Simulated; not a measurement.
The nuclear charge of the nobelium ion No+ is varied continuously with 101 electrons held in [Rn] 5f14 7s1. All-electron calculation, scalar-relativistic Kohn-Sham, r2SCAN, spin-polarised, spherical densities, finite nucleus; open shells are filled with parallel spins first (spin-orbit coupling, left out, can overturn this in heavy ions); meta-GGA in the generalised Kohn-Sham scheme; Fermi nuclear charge, rms radius 5.9 fm (estimated from 0.836 A^(1/3) + 0.57 fm). Program: a radial shooting solver on a logarithmic mesh with Libxc functionals. By the Hellmann-Feynman theorem dE/dZ = E(electron-nucleus)/Z, the electronic potential at the nucleus (averaged over a nucleus of fixed radius). The scalar-relativistic energy here is not variational (the density holds large components alone), so the two differ by a part that grows with Z.

| Z | E (hartree) | E(electron-nucleus)/Z (hartree) | HOMO | e(HOMO) (eV) | <r> HOMO (bohr) |
|---|---|---|---|---|---|
| 101 | -35612.6254 | -910.075 | 5f | -0.488 | 1.149 |
| 101.5 | -36077.0811 | -918.385 | 5f | -6.169 | 1.090 |
| 102 | -36545.8585 | -926.737 | 7s | -10.226 | 3.430 |
| 102.5 | -37018.9853 | -935.143 | 7s | -14.299 | 3.192 |
| 103 | -37496.4938 | -943.611 | 7s | -18.722 | 3.003 |

The central difference of E at Z = 102 is -941.904 hartree, to compare with the third column; the second derivative is -17.4 hartree.

Run times: 5 timed runs behind this took 0.32 to 0.94 s of wall time each (median 0.32 s), on one thread (processor not recorded).
